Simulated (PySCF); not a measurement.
Cl₂Ga₂H₄, neutral, multiplicity 1.

```xyz
8

Ga     0.0000    -1.7060     0.0027
Ga     0.0000     1.7060     0.0027
Cl    -1.6896     0.0000    -0.0056
H      0.0000    -2.3218    -1.4256
H      0.0000    -2.3073     1.4372
Cl     1.6896     0.0000    -0.0056
H      0.0000     2.3218    -1.4256
H      0.0000     2.3073     1.4372
```

Coordinates come from a B3LYP-D3(BJ)/def2-SVP optimisation. The isomer is the one that the SMILES or the coordinates give; other isomers of the formula were not compared.

The numbers are results of KT2/pcSseg-1 run with PySCF, not measurements. Non-relativistic, no solvent.

Give the absolute GIAO shielding of each atom: isotropic value and principal components (ppm). (Estimate from the structure and the level; the computed values follow.)


```csv
atom,σ(iso),σ11,σ22,σ33,span
Ga1,1437.2,1256.3,1324.6,1730.7,474.4
Ga2,1437.2,1256.3,1324.6,1730.7,474.4
Cl3,919.5,731.5,1000.3,1026.9,295.4
H4,25.5,20.0,20.0,36.5,16.4
H5,25.5,20.0,20.0,36.5,16.4
Cl6,919.5,731.5,1000.3,1026.9,295.4
H7,25.5,20.0,20.0,36.5,16.4
H8,25.5,20.0,20.0,36.5,16.4
```
